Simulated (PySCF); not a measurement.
**Trend along the fifth-period p block: MAt molecules**

CCSD(T) with double-zeta basis sets in PySCF, for the lowest determinant that a PBE0 search found; no spin–orbit coupling. De refers to high-spin ground-configuration atoms.

```json
{"M": "In", "basis": "def2-SVP", "reference, frozen orbitals": "RHF, 8", "state (unpaired electrons)": "singlet (closed shell)", "Re (Å)": "2.887", "ωe (cm⁻¹)": "155", "De (eV)": "3.15"}
{"M": "Sn", "basis": "def2-SVP", "reference, frozen orbitals": "UHF, 8", "state (unpaired electrons)": "doublet (π ↑)", "Re (Å)": "2.852", "ωe (cm⁻¹)": "167", "De (eV)": "2.41"}
{"M": "Sb", "basis": "def2-SVP", "reference, frozen orbitals": "UHF, 8", "state (unpaired electrons)": "triplet (π ↑↑)", "Re (Å)": "2.848", "ωe (cm⁻¹)": "169", "De (eV)": "1.59"}
{"M": "Te", "basis": "def2-SVP", "reference, frozen orbitals": "UHF, 8", "state (unpaired electrons)": "doublet (π ↑)", "Re (Å)": "2.821", "ωe (cm⁻¹)": "174", "De (eV)": "1.46"}
{"M": "I", "basis": "cc-pVDZ-PP", "reference, frozen orbitals": "RHF, 8", "state (unpaired electrons)": "singlet (closed shell)", "Re (Å)": "2.838", "ωe (cm⁻¹)": "173", "De (eV)": "1.40"}
```

The shortest bond is that of TeAt (2.821 Å), the longest that of InAt (2.887 Å).

The rows differ in basis set, which adds steps of its own.

The state changes along the series, so neighbouring rows are not always alike in their bonding.

Correlated steps freeze 8 core orbitals. Correlated levels converge slowly with the basis: in double zeta they bind strong bonds too weakly, by up to about 1 eV, and carry superposition errors of some tenths. Spin–orbit coupling is left out, which matters for elements this heavy, above all for dissociation energies. Where the molecule has an RHF reference, its open-shell atoms are computed with UHF. States were picked by a PBE0 search and need not be the measured ground states.
